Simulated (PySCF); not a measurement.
A species of formula C10H12S has this rotational fingerprint, computed with PySCF, PBE0-D3(BJ)/def2-SVP geometry optimisation, gas phase:

| Property | Result |
| --- | --- |
| Rotational constants | A = 2697, B = 423.8, C = 374.7 MHz |
| Dipole components | \|μa\| = 0.17 D, \|μb\| = 1.15 D, \|μc\| = 0.18 D |
| Inertial defect | -31.27 u·Å² |
| κ | -0.96 |

Question: Which candidate fits, each taken in the one conformer that was computed?
A. `[CH2:1]=[CH:2][CH2:3][c:4]1[cH:5][cH:6][c:7]([S:8][CH3:9])[cH:10][cH:11]1` with C1–C2–C3–C4 -120°, C2–C3–C4–C5 -131°, C6–C7–S8–C9 180°
B. `[CH2:1]=[C:2]([CH3:3])[c:4]1[cH:5][cH:6][c:7]([S:8][CH3:9])[cH:10][cH:11]1` with C1–C2–C4–C5 -23°, C6–C7–S8–C9 2°
C. `[CH2:1]=[C:2](/[CH:3]=[CH:4]\[CH3:5])[c:6]1[s:7][cH:8][cH:9][c:10]1[CH3:11]` with C1–C2–C3–C4 152°, C1–C2–C6–S7 130°

Answer: A. It is C=CCc1ccc(SC)cc1, a near-prolate asymmetric top, point group C1. The candidates at the same level (rigid rotor, commonest isotopes):

| SMILES | A (MHz) | B (MHz) | C (MHz) | μa (D) | μb (D) | μc (D) | Δ (u·Å²) | point group | rotor |
| --- | --- | --- | --- | --- | --- | --- | --- | --- | --- |
| C=CCc1ccc(SC)cc1 | 2697 | 423.8 | 374.7 | 0.17 | 1.15 | 0.18 | -31.27 | C1 | near-prolate asymmetric top |
| C=C(C)c1ccc(SC)cc1 | 2902 | 452.3 | 396.5 | 0.27 | 0.96 | 0.21 | -16.91 | C1 | near-prolate asymmetric top |
| C=C(/C=C\C)c1sccc1C | 1244 | 889.6 | 696.0 | 0.30 | 0.16 | 0.83 | -248.33 | C1 | asymmetric top |

`C=C(C)c1ccc(SC)cc1` has A 8 % too high; `C=C(/C=C\C)c1sccc1C` has B 110 % too high. No structure here is proved a minimum.

Cost: 3 timed runs behind this (PBE0-D3(BJ)/def2-SVP geometry optimisation; inputs of 23 atoms) took 3.4 to 8.2 min of wall time each, on one thread of AMD EPYC 9R45 (where recorded). Some hosts were shared with other jobs.
